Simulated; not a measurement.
The numbers below are computed, except where a source is named.
Te4+, 48 electrons, occupied as [Kr] 4d10 5s2 (the NIST ground configuration). Level of theory: non-relativistic Kohn-Sham, exchange-only PBE, spin-polarised, spherical densities, point nucleus; relativity is left out, which matters for an element this heavy (a radial shooting solver on a logarithmic mesh with Libxc functionals).

Normalised radial functions P(r) = r R(r), r in bohr:

r	4d
0.0009653	0.0000
0.001463	0.0000
0.002218	0.0000
0.003362	0.0001
0.005138	0.0002
0.007788	0.0007
0.01181	0.0024
0.0179	0.0076
0.02713	0.0226
0.04113	0.0626
0.06234	0.1552
0.09526	0.3308
0.1444	0.5409
0.2189	0.5806
0.3318	0.1617
0.503	-0.6292
0.7625	-1.1162
1.156	-0.8734
1.766	-0.3493
2.677	-0.0644
4.059	-0.0038
6.153	0.0000

4d: eigenvalue -84.793 eV, 1 radial node at r = 0.364 bohr, <r> = 0.955 bohr, 90 % of the charge inside 1.46 bohr.

The run behind this took 0.16 s of wall time on one thread (processor not recorded).
